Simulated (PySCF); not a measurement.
Cartesian coordinates in Å; atom numbers follow the order of the lines, from 1:
```xyz
17

C    -1.0335   -0.6704    0.2341
B    -1.2847    0.4586    1.2266
B     0.7439    0.8578   -0.5742
B    -0.0493    1.6623    0.7993
B     0.4062   -0.0039    0.9412
C     0.0194   -0.4844   -0.7045
H    -1.4025   -1.6869    0.4089
H    -1.9353    0.4354    2.2337
H     1.7902    1.1766   -1.0675
H     0.3070    2.6329    1.4040
H     1.1730   -0.5460    1.6840
C     0.5680   -1.6328   -1.4979
H     0.3863   -2.6032   -1.0108
H     1.6462   -1.5197   -1.6762
H     0.0770   -1.6547   -2.4838
H    -1.3907    1.6617    0.6720
H    -0.0496    1.9160   -0.5287
```

Geometry: PBE0-D3(BJ)/def2-SVP; GIAO shifts from PySCF 2.14.0 with density-fitted response routines, gas phase, non-relativistic, averaged over equivalent atoms.

At PBE0/pcSseg-1 (169 basis functions, 26 s wall time on 1 thread of an Intel Xeon Platinum 8488C, shared host):
| atoms | δ (ppm) |
| --- | --- |
| C6 | 142.0 |
| C1 | 126.6 |
| C12 | 25.5 |
| B4 | -4.6 |
| B2 | -6.1 |
| B3 | -6.9 |
| B5 | -57.7 |
| H7 | 6.05 |
| H8 | 3.82 |
| H10 | 3.78 |
| H9 | 3.69 |
| H13/H14/H15 | 2.29 |
| H11 | -0.73 |
| H17 | -2.35 |
| H16 | -2.36 |

Scale: ¹³C (σref 184.41) and ¹H (σref 31.27) against TMS; ¹¹B (σref 100.73) against BF3·OEt2 (reference shieldings calculated alike).

**Question.** Estimate the result of repeating the calculation with KT2/pcSseg-1.

**Answer.** 
```csv
atoms,δ at KT2/pcSseg-1,change
C6,133.3,-8.7
C1,118.1,-8.5
C12,25.8,+0.3
B4,-7.1,-2.5
B2,-8.8,-2.7
B3,-9.8,-2.9
B5,-58.7,-1.0
H7,5.92,-0.13
H8,3.75,-0.07
H10,3.77,-0.01
H9,3.63,-0.06
H13/H14/H15,2.30,+0.01
H11,-0.69,+0.04
H17,-2.16,+0.19
H16,-2.16,+0.20
```

References, each an isolated molecule treated in the same way: ¹³C (σref 183.22) and ¹H (σref 31.18) vs TMS; BF3·OEt2 for ¹¹B (σref 99.90).

The largest change is at C6 (carbon bonded to 2 C, 2 B). Cost: 169 basis functions, 29 s wall time on 1 thread of an Intel Xeon Platinum 8488C, shared host. The order of the carbon signals is the same at both levels.

A carbon bonded to boron is broadened by the quadrupolar boron nucleus and is often missing from a measured spectrum.
